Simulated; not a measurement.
Isolated molecules relaxed with PBE0-D4/def2-TZVP; ΔE leaves out vibrations. CCSD(T)/CBS is the MP2 limit (def2-TZVPP, def2-QZVPP) plus CCSD(T) − MP2 in def2-TZVPP, frozen cores. This one scheme is used for every species. Functionals use def2-TZVPP. Each species was taken in one conformer, which may not be the lowest.

Consider the formal exchange of groups at the Si–C bond: `O[SiH2]CS` + `C[O][Al]([NH2])[SiH3]` → `[NH2][Al]([SiH3])[SiH2]O` + `COCS`.

`O[SiH2]CS`:

Z-matrix (Å, degrees):
```
Si
C 1 1.876
O 1 1.643 2 109.5
H 1 1.491 2 106.8 3 -121.6
H 1 1.484 2 112.3 3 118.1
S 2 1.818 1 108.8 3 55.0
H 2 1.093 1 109.8 3 -59.5
H 2 1.092 1 114.3 3 179.4
H 3 0.962 1 114.2 2 -43.7
H 6 1.344 2 97.1 1 57.1
```

`C[O][Al]([NH2])[SiH3]`:

Cartesian coordinates in Å:
```
C -0.406 1.794 1.470
O 0.233 1.472 0.273
Al 0.404 0.060 -0.639
N 1.339 0.179 -2.128
Si -0.603 -2.049 0.081
H -0.918 0.935 1.924
H 0.320 2.173 2.198
H -1.153 2.578 1.302
H 1.775 1.019 -2.473
H 1.509 -0.591 -2.753
H -0.325 -3.157 -0.877
H -0.089 -2.477 1.414
H -2.085 -1.936 0.208
```

`[NH2][Al]([SiH3])[SiH2]O`:

Cartesian coordinates in Å:
```
N 1.596 1.188 -0.422
Al 0.158 0.323 0.145
Si -1.377 1.547 1.624
Si -0.077 -1.989 -0.690
O 1.033 -2.350 -1.879
H 1.839 2.136 -0.181
H 2.319 0.778 -0.992
H -1.562 0.840 2.925
H -0.896 2.925 1.935
H -2.732 1.680 1.014
H -1.468 -2.254 -1.178
H 0.184 -2.990 0.382
H 0.984 -1.832 -2.682
```

`COCS`:

Z-matrix (Å, degrees):
```
C
O 1 1.407
H 1 1.098 2 111.0
H 1 1.095 2 111.3 3 -121.4
H 1 1.089 2 107.1 3 119.0
C 2 1.386 1 114.0 3 59.7
S 6 1.823 2 115.7 1 69.3
H 6 1.089 2 107.0 1 -169.1
H 6 1.098 2 111.8 1 -49.7
H 7 1.342 6 96.0 2 68.6
```

| level | ΔE (eV) | difference from CCSD(T)/CBS |
| --- | --- | --- |
| PBE-D4 | 1.89 | -0.31 |
| PBE0-D4 | 2.00 | -0.20 |
| ωB97M-V | 2.23 | 0.03 |
| B2PLYP | 2.19 | -0.01 |
| PBE | 1.87 | -0.33 |
| r2SCAN | 2.12 | -0.08 |
| SCS-MP2/def2-TZVPP | 2.28 | 0.08 |
| CCSD/def2-TZVPP | 2.20 | 0.00 |
| MP2/CBS(def2) | 2.36 | 0.16 |
| CCSD/CBS(def2) | 2.24 | 0.04 |
| CCSD(T)/CBS | 2.20 | 0 |

Largest T1 diagnostic among the species: 0.013.

From PBE to PBE0 (25 % exact exchange), in def2-TZVPP and without D4, ΔE moves by +0.12 eV. The D4 term adds +0.03 eV with B3LYP and +0.02 eV with PBE0; it sums over pairs of atoms, weighted by their polarisabilities, and B3LYP, whose exchange is more repulsive, gets the larger term.

B3LYP here is the variant with VWN-RPA as its local correlation; programs differ in this.

CCSD(T)/CBS has its own doubt, a few kJ/mol and more with outer-core shells, so smaller differences from it don't rank the levels.

Wall times of runs on species here (10 to 13 atoms): PBE-D4/def2-TZVPP single point (4 runs), 2.9 to 3.6 s each; B97M-V/def2-TZVPP single point (2 runs), 9.5 to 14 s each; wB97M-V/def2-TZVPP single point (4 runs), 10 to 18 s each; MP2/def2-QZVPP single point (3 runs), 23 to 35 s each; PBE0-D4/def2-TZVP relaxation (4 runs), 30 s to 2 min each; PBE0-D4/def2-TZVP vibrational analysis (2 runs), 2.3 to 4 min each. They ran on 2 to 4 threads of various AMD EPYC and Arm Neoverse processors. The hosts were shared, so the times are rough. The program was a development build.
